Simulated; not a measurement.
The numbers below are computed, except where a source is named.
I4+, 49 electrons, occupied as [Kr] 4d10 5s2 5p1 (the NIST ground configuration). Code: a radial shooting solver on a logarithmic mesh with Libxc functionals. Model: Dirac Kohn-Sham, revPBE, spin-unpolarised, spherical densities, point nucleus; open shells fill j = l - 1/2 first.

X-ray form factor f0, the Fourier transform of the density (f0(0) = 49):

sin(theta)/lambda (1/angstrom),f0 (electrons)
0.05,48.478
0.1,47.011
0.15,44.849
0.2,42.296
0.25,39.612
0.3,36.973
0.4,32.157
0.5,28.102
0.6,24.807
0.8,20.194
1,17.297
1.25,14.567
1.5,12.115
2,8.244

The calculation behind this took 0.19 s of wall time on one thread (processor not recorded).
